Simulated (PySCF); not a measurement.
Atom-mapped SMILES (the numbers label the heavy atoms): `[H]/[N:1]=[CH:2]\[GeH:3]([GeH3:4])[GeH3:5]`. Each H is labelled by its parent atom.

Geometry: PBE0-D3(BJ)/def2-SVP; GIAO shifts from PySCF 2.14.0 with density-fitted response routines, gas phase, non-relativistic, averaged over equivalent atoms.

At PBE0/pcSseg-1 (202 basis functions, 68 s wall time on 1 thread of an Arm Neoverse N1, shared host):
```
        atoms  δ (ppm)
           N1    442.9
           C2    186.5
          Ge3   -249.8
      Ge4/Ge5   -344.9
        H(N1)    12.73
        H(C2)     9.23
       H(Ge3)     4.35
H(Ge4)/H(Ge5)     3.66
```

δ = σ(ref) − σ, references computed at the same level: ¹⁵N (σref 265.67) vs NH3; ¹³C (σref 184.41) and ¹H (σref 31.27) vs TMS; GeMe4 for ⁷³Ge (σref 1330.28).

Predict the values at KT3/pcSseg-1 on the same geometry.

Results:


| atoms | δ at KT3/pcSseg-1 | change |
| --- | --- | --- |
| N1 | 398.1 | -44.8 |
| C2 | 170.9 | -15.6 |
| Ge3 | -244.3 | +5.5 |
| Ge4/Ge5 | -337.0 | +7.9 |
| H(N1) | 12.07 | -0.66 |
| H(C2) | 8.94 | -0.29 |
| H(Ge3) | 4.22 | -0.13 |
| H(Ge4)/H(Ge5) | 3.48 | -0.18 |

Chemical shifts δ = σref − σ; ¹⁵N (σ = 262.01 ppm) vs NH3; TMS for ¹³C (σ = 182.31 ppm), ¹H (σ = 31.32 ppm); GeMe4 for ⁷³Ge (σ = 1320.18 ppm), all at this level.

The largest change is at N1 (imine nitrogen). Cost: 202 basis functions, 73 s wall time on 1 thread of an Arm Neoverse N1, shared host.

Relativistic effects, spin–orbit coupling among them, are left out; they matter for Ge and for the light atoms bonded to it. Experimental scales use liquid or dissolved standards, which lie at an offset from isolated NH3 (liquid NH3: subtract about 20 ppm). Unscaled 15N shifts of sp2 nitrogen come out 20 to 40 ppm too high even then.
